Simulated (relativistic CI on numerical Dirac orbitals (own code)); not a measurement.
**Electric-dipole transitions in Rn⁷⁰⁺**

Calculated at this level of theory: Dirac-Coulomb-Breit CI, orbitals from a KLI potential per configuration, model QED, unscaled Slater integrals (own radial code, finite nucleus).

CI space (outside the closed core [Ne]): 3s2.3p4, 3s2.3p3.3d, 3s.3p5, 3p6, 3s.3p4.3d, 3s.3p3.3d2, 3p5.3d, 3s2.3p2.3d.4p, 3s2.3p3.4s, 3s.3p3.3d.4s, 3p5.4s, 3s2.3p3.4p, 3p5.4p, 3s2.3p3.4d, 3s2.3p3.4f, 3s.3p4.4s, 3p4.3d.4p, 3s.3p4.4p, 3s.3p4.4d, 3s.3p4.4f, 3s2.3p3.5s, 3s2.3p3.5p, 3s2.3p2.4s.4p, 3s2.3p3.5d, 3s2.3p3.5f, 3s2.3p3.5g, 3s.3p3.4s2, 3s.3p4.5s, 3s2.3p2.3d2, 3s2.3p.3d3, 3s.3p2.3d3, 3s2.3p.3d2.4s, 3s2.3p.3d2.4p, 3s2.3p.3d2.4d, 3p4.3d2, 3p3.3d3, 3p3.3d2.4s, 3p3.3d2.4p, 3p3.3d2.4d, 3s2.3p2.3d.4s, 3s.3p2.3d2.4s, 3s2.3p.3d.4s2, 3s2.3p.3d.4s.4p, 3s2.3p.3d.4s.4d, 3p4.3d.4s, 3p3.3d.4s2, 3p3.3d.4s.4p, 3p3.3d.4s.4d, 3s2.3p2.4s2, 3s.3p2.3d.4s2, 3s2.3p.4s2.4p, 3s2.3p.4s2.4d, 3s2.3p2.4p2, 3s2.3p.3d.4p2, 3s.3p2.3d.4p2, 3s2.3p.4s.4p2, 3s2.3p.4p3, 3s2.3p.4p2.4d, 3s.3p3.4s.4p, 3s.3p2.3d.4s.4p, 3s.3p2.4s2.4p, 3s.3p2.4s.4p2, 3s.3p2.4s.4p.4d. Double excitations out of closed p, d and f shells are left out; levels of such configurations are missing from the list, as are those of other unlisted configurations, and high levels can miss mixing partners. These lack a partner that the ground configuration has and come out too high: 3s2.3p3.4f, 3s.3p4.4p, 3s.3p4.4d, 3s.3p4.4f, 3s2.3p3.5s.

| λ vac (Å) | Lower | Upper | A (s⁻¹) | log gf | S velocity/length |
| --- | --- | --- | --- | --- | --- |
| 11.383 | 3s2.3p3.3d 3D°_2 [3] | 3s2.3p2.3d2 3D_1 [63] | 1.55e+13 | -0.05 | 0.99 |
| 11.413 | 3s2.3p2.3d2 1G_4 [17] | 3s2.3p.3d3 1F°_3 [189] | 1.82e+13 | 0.40 | 0.89 |
| 11.454 | 3s2.3p2.3d2 3F_3 [15] | 3s2.3p.3d3 3D°_2 [181] | 1.76e+13 | 0.24 | 0.90 |
| 11.464 | 3s2.3p3.3d 3F°_3 [5] | 3s2.3p2.3d2 3D_2 [64] | 1.76e+13 | 0.24 | 0.94 |
| 11.484 | 3s2.3p3.3d 3D°_3 [9] | 3s2.3p2.3d2 3P_2 [112] | 1.90e+13 | 0.27 | 0.95 |
| 11.484 | 3s2.3p3.3d 3F°_4 [7] | 3s2.3p2.3d2 3D_3 [104] | 1.83e+13 | 0.40 | 0.94 |
| 11.491 | 3s2.3p2.3d2 1G_4 [17] | 3s2.3p.3d3 3F°_4 [185] | 1.86e+13 | 0.52 | 0.96 |
| 11.501 | 3s2.3p2.3d2 3F_4 [19] | 3s2.3p.3d3 3F°_3 [236] | 1.38e+13 | 0.28 | 0.88 |
| 11.521 | 3s2.3p3.3d 3F°_3 [5] | 3s2.3p2.3d2 3F_3 [62] | 2.25e+13 | 0.50 | 1.00 |
| 11.534 | 3s2.3p3.3d 3D°_2 [3] | 3s2.3p2.3d2 3F_2 [61] | 1.01e+13 | 0.00 | 0.97 |
| 11.546 | 3s2.3p3.3d 3D°_2 [8] | 3s2.3p2.3d2 3P_1 [106] | 1.93e+13 | 0.06 | 0.97 |
| 11.549 | 3s2.3p2.3d2 3F_4 [19] | 3s2.3p.3d3 3G°_5 [234] | 1.41e+13 | 0.49 | 1.05 |
| 11.561 | 3s2.3p4 3P_2 [1] | 3s2.3p3.3d 3S°_1 [32] | 1.47e+13 | -0.05 | 1.00 |
| 11.567 | 3s2.3p2.3d2 3F_4 [19] | 3s2.3p.3d3 3F°_4 [231] | 1.68e+13 | 0.48 | 0.97 |
| 11.567 | 3s2.3p3.3d 3D°_1 [10] | 3s2.3p2.3d2 1D_2 [115] | 1.49e+13 | 0.18 | 1.00 |
| 11.608 | 3s2.3p3.3d 3D°_3 [9] | 3s2.3p2.3d2 3F_3 [109] | 1.36e+13 | 0.29 | 0.99 |
| 11.614 | 3s2.3p3.3d 3D°_3 [9] | 3s2.3p2.3d2 3F_4 [108] | 1.20e+13 | 0.34 | 1.01 |
| 11.630 | 3s2.3p3.3d 3D°_2 [8] | 3s2.3p2.3d2 1D_2 [103] | 1.22e+13 | 0.09 | 0.99 |
| 11.631 | 3s2.3p3.3d 3F°_4 [7] | 3s2.3p2.3d2 3F_4 [97] | 1.74e+13 | 0.50 | 1.01 |
| 11.642 | 3s2.3p3.3d 3D°_2 [8] | 3s2.3p2.3d2 3F_3 [101] | 1.05e+13 | 0.17 | 1.01 |
| 11.653 | 3s2.3p4 3P_2 [1] | 3s2.3p3.3d 3D°_2 [31] | 1.48e+13 | 0.18 | 1.01 |
| 11.661 | 3s2.3p4 1S_0 [2] | 3s2.3p3.3d 3D°_1 [33] | 1.38e+13 | -0.07 | 1.02 |
| 11.708 | 3s2.3p3.3d 3F°_4 [7] | 3s2.3p2.3d2 1H_5 [94] | 6.69e+12 | 0.18 | 1.02 |
| 11.766 | 3s2.3p2.3d2 3F_2 [11] | 3s2.3p.3d3 3F°_2 [120] | 1.51e+13 | 0.19 | 0.98 |
| 11.773 | 3s2.3p4 3P_2 [1] | 3s2.3p3.3d 3D°_3 [30] | 9.63e+12 | 0.15 | 1.04 |
| 12.010 | 3s2.3p3.3d 3D°_2 [3] | 3s.3p4.3d 3D_2 [59] | 6.52e+12 | -0.15 | 0.99 |
| 12.110 | 3s2.3p3.3d 3D°_2 [3] | 3s2.3p2.3d2 5G_3 [56] | 5.50e+12 | -0.07 | 1.01 |
| 12.142 | 3s2.3p2.3d2 1G_4 [17] | 3s2.3p.3d3 3I°_5 [178] | 6.95e+12 | 0.23 | 1.07 |
| 12.428 | 3s2.3p2.3d2 3F_2 [11] | 3s.3p3.3d2 3G°_3 [117] | 9.89e+12 | 0.20 | 1.07 |
| 25.676 | 3s2.3p4 3P_2 [1] | 3s2.3p3.3d 3D°_3 [9] | 1.11e+12 | -0.11 | 1.07 |

Terms are leading LS components. Brackets give the number of a level in order of energy, since labels repeat. The list gives strong lines, with weight on those to low levels, among the lowest 400 of 10362 levels, so that lines to higher ones, which can be the strongest, are missing. Levels whose partners in the same complex of configurations lie outside the list can be far off, and so can their lines. Rates are taken at the computed energies, electric ones in the length gauge. A velocity-to-length ratio far from 1 marks an uncertain rate.

At this charge energies of transitions that change n are usually good to better than 1 %, and those within a shell (Δn = 0) to a few per cent.

LS names give the leading component of a level, which can be under half, so a name can repeat, a term be missing and a line seem to break the LS rules.

Timing: the calculation behind this took 16 s of wall time on one thread of Arm Neoverse V1. The host was shared with other jobs.
